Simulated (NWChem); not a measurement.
BH4SCl; SMILES of its parts BCl.S

```xyz
7

B      0.9834     0.2334     0.0000
H      1.6046     0.0810    -1.0309
H      1.6046     0.0810     1.0309
Cl    -0.1847     1.6339     0.0000
S     -0.1152    -1.4851     0.0000
H     -1.0092    -1.2089     0.9786
H     -1.0092    -1.2089    -0.9786
```
Atoms are numbered in this order, from 1.

Results from NWChem. Pople sets run with spherical d functions. STO-3G and 3-21G are far too small for this property and stand as cheap habits. Coordinates come from a PBE0/def2-SVP optimisation. GIAO values for the isolated, static molecule; σ is the absolute isotropic shielding, δ = σ(reference) − σ with the isolated reference molecule computed at the same levels (11B: boron trifluoride, 1H: tetramethylsilane).

| level | δ B1 (ppm) | δ H2 (ppm) | σ Cl4 (ppm) | σ S5 (ppm) | δ H6 (ppm) |
|---|---|---|---|---|---|
| LDA (Slater exchange, VWN5)/pcSseg-1 | -21.0 | 3.95 | 885.9 | 509.6 | 3.12 |
| PBE/pcSseg-1 | -20.6 | 3.83 | 893.2 | 508.3 | 3.02 |
| Hartree-Fock/STO-3G | -8.0 | 2.49 | 1166.8 | 860.1 | 1.77 |
| B3LYP/6-311G** | [?] | 3.84 | [?] | 506.5 | 3.10 |
| KT2/pcSseg-1 | -19.3 | 3.80 | 900.4 | 536.6 | 3.02 |

What belongs in the gaps?


- B3LYP/6-311G**, δ B1 (ppm): -15.3
- B3LYP/6-311G**, σ Cl4 (ppm): 912.9
